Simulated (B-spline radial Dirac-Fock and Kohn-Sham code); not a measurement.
# Kohn-Sham estimates against Dirac-Fock for the levels of Pu¹²⁺

System: the Pu¹²⁺ ion in the configuration 1s2 2s2 2p6 3s2 3p6 3d10 4s2 4p6 4d10 4f14 5s2 5p6 5d10 6s2 6p2.

The density-functional columns are spherical, spin-unpolarised Dirac-Kohn-Sham results without Breit or QED terms: −ε is minus the orbital energy of the initial state and ΔSCF the difference of two total energies. The reference in the last column comes from Dirac-Fock ΔSCF + Breit + QED. All numbers are from a radial atomic solver, in eV; a selection of levels is shown. For the 1s level of heavy atoms much of the gap between ΔSCF and the reference is the Breit and QED part, -794.1 eV here; for other levels the error of the functional can be larger.

```csv
level,LDA −ε,LDA ΔSCF,Dirac-Fock
K,121984.2,122788.7,121996.7
L1,23137.7,23298.2,23329.9
L2,22367.9,22577.3,22482.6
L3,18111.7,18273.3,18272.6
M1,6033.7,6087.0,6158.7
M2,5676.1,5733.6,5775.3
M3,4690.0,4739.7,4791.3
M4,4115.2,4174.2,4191.5
M5,3917.4,3973.8,3996.8
N1,1704.9,1731.8,1781.9
N2,1541.5,1568.6,1607.3
N3,1280.9,1305.7,1345.2
N4,1018.5,1043.5,1067.8
N5,970.8,995.3,1019.9
N6,625.5,651.0,652.7
N7,612.8,638.0,640.4
O1,534.0,549.7,565.6
O2,468.5,483.8,493.4
O3,402.9,417.0,428.4
O4,304.8,318.0,317.5
O5,294.5,307.4,307.3
P1,220.4,229.5,226.2
"P2,3",184.4,192.5,190.3
```

Values without a named source are computed, but for edge energies of neutral atoms, which are taken from tables.
